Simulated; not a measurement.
## Calibrating PBE0-D4/def2-TZVPP on molecular compounds of In

The vertical ionisation energy (cation less neutral) in eV of 6 molecular compounds of In: x at PBE0-D4/def2-TZVPP, y at CCSD(T)/def2-TZVPP. Shapes, held fixed at every level: PBE0-D4/def2-TZVP. Flexible molecules stand in one conformer, not always the lowest. Programs: an electronic-structure code.

| molecule | x (eV) | y (eV) |
| --- | --- | --- |
| C2H9InN2O (SMILES C[N](C)[In]([NH2])[OH]) | 7.80 | 7.96 |
| C5H13In (SMILES C[CH2][InH][CH](C)C) | 8.12 | ? |
| C3H9In (SMILES C[CH](C)[InH2]) | 8.63 | 8.80 |
| C3H10InNO (SMILES CC(C)[O][InH][NH2]) | 8.76 | 9.19 |
| InSi2NH6ClF (SMILES [F][In]([Cl])[N]([SiH3])[SiH3]) | 9.73 | 10.01 |
| CH6FInO4Si (SMILES [CH3][In]([F])[O][Si](O)(O)O) | 10.42 | 10.89 |

Fit y = c + s·x to the known rows and predict y for C5H13In.


1. Means of the 5 rows: x = 9.0680, y = 9.370.
2. Σ(Δx)² = 4.1607, Σ(Δx·Δy) = 4.5717, so the slope is 4.5717/4.1607 = 1.0988.
3. Intercept: 9.370 − (1.0988) × 9.0680 = -0.594. The largest residual of the fit is 0.16.
4. C5H13In: -0.594 + 1.0988 × 8.12 = 8.33 eV.

CCSD(T)/def2-TZVPP gives 8.35 eV, so the prediction is off by -0.02 eV, within the largest residual. Uncorrected, PBE0-D4/def2-TZVPP misses C5H13In by -0.23 eV, and the other rows by 0.30 on average. The line removes about 90 % of this miss, partly by chance. Left out in turn, the other rows are missed by 0.12 eV on average, so much of the error is systematic among these molecules. Cations run unrestricted. For atoms past krypton def2 sets carry core potentials with scalar relativity. Outer-core shells of In are correlated, in sets that cover them unevenly.

Wall times with 12 to 19 atoms in the input: PBE0-D4/def2-TZVPP single point (6 runs), 3.1 to 10 s each on 2 threads, plus one NVIDIA H100 GPU for 5 of the runs; CCSD(T)/def2-TZVPP single point (6 runs), 6 to 48 s each on one NVIDIA H100 GPU, with 2 threads. They ran on 2 threads of AMD EPYC 7R13 (where recorded), plus one NVIDIA H100 GPU for 11 of the runs. Each time covers all that its run computed. Some hosts and some GPUs were shared with other jobs. The program was a development build.
